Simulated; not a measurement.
Reactions of C$_{2}$H$_{6}$O$_{2}$Si (`CC(=O)O[SiH3]`).

Gas-phase electronic energies from the program, PBE0-D4/def2-TZVP geometries. CBS: MP2 limit from def2 TZ/QZ plus the TZ coupled-cluster correction, frozen cores. This one scheme is used for every species, atoms too. Double bonds are as drawn, so ΔE can hold a change between cis and trans. DFT in def2-TZVPP. B3LYP here is the variant with VWN-RPA as its local correlation; programs differ in this. Open shells (•) are unrestricted, without spin–orbit coupling. Spin–orbit coupling would lower the free atoms: a little for Cl. def2 core potentials past Kr. Bonds to I, Se are less sure, by a few kJ/mol each and by 10 to 20 or more in all where they break to atoms, as the def2 sets lack core-valence functions. Scalar relativity is left out up to krypton. Each species was taken in one conformer, which may not be the lowest.

```
                                                           reaction  B3LYP-D4 (kJ/mol)
        `CC(=O)O[SiH3]` + `F[C](F)F`• → `CC(=O)O[SiH2]`• + `FC(F)F`                -58
      `CC(=O)O[SiH3]` + `CB[SiH2]C` → `C[SiH2]B(C)C` + `O=CO[SiH3]`                -20
                     `CC(=O)O[SiH3]` + Cl• → `CC(=O)O[SiH2]`• + HCl                -36
            `CC(=O)O[SiH3]` + `OC(Cl)I` → `COC(Cl)I` + `O=CO[SiH3]`                 77
                `CC(=O)O[SiH3]` + `CBS` → `CB([SiH3])S` + `CC(=O)O`                 93
`CC(=O)O[SiH3]` + `O[Si]1(O)CO1` → `O[Si]1(O[SiH3])CO1` + `CC(=O)O`                -25
        `CC(=O)O[SiH3]` + `C/C=N/C` → `C/N=C(\C)[SiH3]` + `CC(=O)O`                106
                   `CC(=O)O[SiH3]` + CH₃OH → `COC(C)=O` + `O[SiH3]`                -18
                 `CC(=O)O[SiH3]` + H₂Se → `CC(=O)[SeH]` + `O[SiH3]`                 30
      `CC(=O)O[SiH3]` + `C=C=C(C)F` → `CC(F)=C=C[SiH3]` + `CC(=O)O`                 72
```

Give the CCSD(T)/CBS values in the same order. (Estimate.)

The calculation gave: -63, -19, -34, 79, 95, -22, 106, -19, 30, 74 kJ/mol.

Largest T1 diagnostic: 0.016, for `CC(=O)O[SiH2]`•.

Wall-clock times of runs on species here (2 to 16 atoms): PBE0-D4/def2-TZVPP single point (24 runs), 0.2 to 4.5 s each on 2 to 4 threads, plus one NVIDIA H100 GPU for one of the runs; CCSD(T)/def2-TZVPP single point (24 runs), 0.25 s to 21 min each on 2 to 4 threads, plus one NVIDIA H100 GPU for one of the runs. They ran on various AMD EPYC, Arm Neoverse and Intel Xeon processors (where recorded). Some hosts and some GPUs were shared, so the times are rough. The program was a development build.
